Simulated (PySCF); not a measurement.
Isomers of CH4S4. Isolated molecules, 0 K electronic values unless said otherwise. One relaxed conformer stands for each flexible species; it need not be the lowest. Strings in code marks are SMILES.

Computed with ωB97X-D3(BJ)/def2-TZVP // PBE0-D3(BJ)/def2-TZVP run with PySCF. All candidates: neutral, multiplicity 1. Excitations are Tamm–Dancoff values on a coarser integration grid. The basis has no diffuse functions, so Rydberg states are missing or too high.

```yaml
HOMO: -9.23 eV
HOMO–LUMO gap: 10.08 eV
S1 excitation (TDA): 4.90 eV
```

### Question
Say which member has these values.
A. `CSSSS`
B. `SSCSS`
C. `SSC(S)S`
D. `SC(S)(S)S`

### Answer
A, `CSSSS`. The others give `SSCSS`: -9.52 eV, 10.81 eV, 5.10 eV; `SC(S)(S)S`: -9.37 eV, 10.35 eV, 4.83 eV; `SSC(S)S`: -9.08 eV, 10.29 eV, 4.84 eV
